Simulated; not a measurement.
All-electron atom: the hassium ion Hs13+ in [Rn] 5f7 6d2 (not the ground configuration).

Method: Dirac Kohn-Sham, BLYP, spin-unpolarised, spherical densities, finite nucleus; open shells fill j = l - 1/2 first; Fermi nuclear charge, rms radius 5.97 fm (estimated from 0.836 A^(1/3) + 0.57 fm); computed with a radial shooting solver on a logarithmic mesh with Libxc functionals.

Energy parts (eV):
total: -1164779.62
kinetic: 1600148.45
electron-nucleus: -3142406.70
Hartree: 394967.48
exchange-correlation: -17488.86

Orbitals (lengths in bohr, moments of r in powers of bohr; r(90%) holds 90 % of the orbital's charge):
| orbital | occ. | eigenvalue (eV) | <1/r> | <r^2> | r(90%) | <r> | small-component weight |
|---|---|---|---|---|---|---|---|
| 1s1/2 | 2 | -173754.3 | 169.8 | 0.0001601 | 0.0199 | 0.01052 | 1.88e-01 |
| 2s1/2 | 2 | -34898.28 | 44.90 | 0.002289 | 0.0695 | 0.04319 | 4.59e-02 |
| 2p1/2 | 2 | -33949.79 | 45.29 | 0.001497 | 0.0589 | 0.03386 | 4.64e-02 |
| 2p3/2 | 4 | -25117.44 | 27.52 | 0.002647 | 0.0759 | 0.04655 | 3.59e-02 |
| 3s1/2 | 2 | -9451.062 | 15.89 | 0.01503 | 0.169 | 0.1139 | 1.61e-02 |
| 3p1/2 | 2 | -8992.492 | 15.89 | 0.01319 | 0.161 | 0.1056 | 1.61e-02 |
| 3p3/2 | 4 | -6875.031 | 11.16 | 0.01916 | 0.192 | 0.1282 | 1.30e-02 |
| 3d3/2 | 4 | -6155.172 | 11.06 | 0.01408 | 0.171 | 0.1095 | 1.29e-02 |
| 3d5/2 | 6 | -5776.950 | 10.30 | 0.01561 | 0.179 | 0.1158 | 1.22e-02 |
| 4s1/2 | 2 | -2832.362 | 6.790 | 0.06773 | 0.351 | 0.2445 | 6.20e-03 |
| 4p1/2 | 2 | -2611.174 | 6.705 | 0.06598 | 0.349 | 0.2403 | 6.12e-03 |
| 4p3/2 | 4 | -2015.729 | 5.092 | 0.09037 | 0.406 | 0.2820 | 4.92e-03 |
| 4d3/2 | 4 | -1669.973 | 4.924 | 0.08634 | 0.404 | 0.2738 | 4.70e-03 |
| 4d5/2 | 6 | -1570.038 | 4.654 | 0.09340 | 0.420 | 0.2851 | 4.44e-03 |
| 4f5/2 | 6 | -1115.994 | 4.437 | 0.08102 | 0.404 | 0.2648 | 4.10e-03 |
| 4f7/2 | 8 | -1086.979 | 4.336 | 0.08414 | 0.411 | 0.2701 | 3.99e-03 |
| 5s1/2 | 2 | -899.4304 | 3.146 | 0.2629 | 0.682 | 0.4848 | 2.32e-03 |
| 5p1/2 | 2 | -802.2769 | 3.045 | 0.2738 | 0.699 | 0.4937 | 2.22e-03 |
| 5p3/2 | 4 | -632.7914 | 2.432 | 0.3678 | 0.809 | 0.5728 | 1.76e-03 |
| 5d3/2 | 4 | -489.2745 | 2.243 | 0.4138 | 0.868 | 0.6051 | 1.55e-03 |
| 5d5/2 | 6 | -463.7838 | 2.138 | 0.4455 | 0.901 | 0.6281 | 1.46e-03 |
| 6s1/2 | 2 | -332.9754 | 1.498 | 0.9854 | 1.31 | 0.9425 | 7.89e-04 |
| 6p1/2 | 2 | -295.5119 | 1.414 | 1.088 | 1.38 | 0.9894 | 7.20e-04 |
| 5f5/2 | 6 | -293.2419 | 1.820 | 0.5776 | 1.05 | 0.7095 | 1.10e-03 |
| 5f7/2 | 1 | -287.5800 | 1.784 | 0.5974 | 1.07 | 0.7218 | 1.07e-03 |
| 6p3/2 | 4 | -250.4522 | 1.175 | 1.434 | 1.58 | 1.137 | 5.71e-04 |
| 6d3/2 | 2 | -198.8536 | 1.034 | 1.813 | 1.79 | 1.276 | 4.62e-04 |
| 6d5/2 | 0 | -192.6597 | 0.9967 | 1.929 | 1.85 | 1.317 | 4.39e-04 |
| 7s1/2 | 0 | -167.9272 | 0.8024 | 3.191 | 2.33 | 1.700 | 3.11e-04 |
| 7p1/2 | 0 | -152.8192 | 0.7562 | 3.580 | 2.48 | 1.800 | 2.85e-04 |
| 7p3/2 | 0 | -137.0039 | 0.6634 | 4.426 | 2.74 | 2.002 | 2.44e-04 |

The highest occupied level is 6d3/2 at -198.85 eV. Summed over all electrons, <r^2> = 27.44 bohr^2, which gives a Langevin (diamagnetic) susceptibility term of -21.7 x 10^-6 cm^3/mol. The density falls to 0.001 e/bohr^3 at r = 2.46 bohr.

Run on one thread of a shared host, so times are rough (Arm Neoverse V2): 0.2 s of CPU time, 0.2 s wall, 14 iterations on 2189 mesh points.
